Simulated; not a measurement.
An input meant for Fe2S (charge 0, singlet).

```yaml
crystal:
  periodic: [false, false, false]
  atoms:
    - {symbol: Fe, position_ang: [-0.950157, 0.905571, -0.041444]}
    - {symbol: Fe, position_ang: [1.151607, 0.200861, 0.068115]}
    - {symbol: S, position_ang: [-0.371438, -1.176100, 0.030869]}
basis:
  gaussian: {orbitals: 6-31G}
hamiltonian: {xc: {name: PBEsol}, dispersion: d4}
scf: {omitted_lower_state_checks: [starts]}
relax: {f_tol: 0.0001, max_steps: 3}
```

```sh
$ dft run in.yaml --threads 4 --pin off --events-out ev --progress --plain --max-ram 3916MiB
```

**Question.** Predict how the program answers.

**Answer.** The SCF steps converged, but the relaxation ran out of steps. The relaxation is allowed too few steps for its threshold.
```
Functional definition: PBEsol
888 factors; their error is unknown
mean field evaluation 1: about -79478.8232 eV, gradient 1.1e2 eV
mean field evaluation 2: about -78664.8108 eV, gradient 4.2e2 eV
mean field evaluation 4: about -79311.7213 eV, gradient 3.2e2 eV
mean field evaluation 8: about -79498.6018 eV, gradient 4.7e-1 eV
mean field -79498.57566190 eV, -2921.5187695048 hartree, gradient 1.8e-5 eV, S^2 0.000000; 0 other end points of the search recorded, 0 dependent functions left out
reference -79498.57569553 eV, -2921.5187707409 hartree; 34, 34 occupied and 37, 37 virtual orbitals, 888 factors
relax step   1: F+E_penalty+E_count = -79498.60490724 eV  Δ(F+E_penalty+E_count) = +0.000e0 eV  max|allowed force component| = 2.821e0 eV/Å  Δτ_max = 0.0000 Å  (75 SCF iters, accepted)
888 factors; their error is unknown
mean field evaluation 16: about -79498.8428 eV, gradient 5.0e0 eV
mean field -79498.94375532 eV, -2921.5322966884 hartree, gradient 2.3e-5 eV, S^2 0.000000; 0 other end points of the search recorded, 0 dependent functions left out
reference -79498.94378864 eV, -2921.5322979131 hartree; 34, 34 occupied and 37, 37 virtual orbitals, 888 factors
relax step   2: F+E_penalty+E_count = -79498.97300252 eV  Δ(F+E_penalty+E_count) = -3.681e-1 eV  max|allowed force component| = 1.445e0 eV/Å  Δτ_max = 0.0846 Å  (55 SCF iters, accepted)
888 factors; their error is unknown
mean field evaluation 32: about -79499.0155 eV, gradient 2.7e-5 eV
mean field -79499.01552807 eV, -2921.5349342884 hartree, gradient 5.3e-6 eV, S^2 0.000000; 0 other end points of the search recorded, 0 dependent functions left out
reference -79499.01556129 eV, -2921.5349355091 hartree; 34, 34 occupied and 37, 37 virtual orbitals, 888 factors
relax step   3: F+E_penalty+E_count = -79499.04477245 eV  Δ(F+E_penalty+E_count) = -7.177e-2 eV  max|allowed force component| = 4.183e-1 eV/Å  Δτ_max = 0.0433 Å  (58 SCF iters, accepted)
Error: geometry relaxation did not converge after 3 steps: max|allowed force component| = 4.18e-1 eV/Å (threshold 1.0e-4). Raise `relax.max_steps` over both its present limit and 3, loosen `relax.f_tol`, or start from a geometry closer to equilibrium. Where this run's directory can be resumed (`checkpoint.write`), a resume goes on for up to `relax.max_steps` more
```

Time and hardware: the run behind this (3 atoms in its input) lasted 2.7 s of wall time on 4 threads of AMD EPYC 7B13. The host was shared, and the program was a development build.
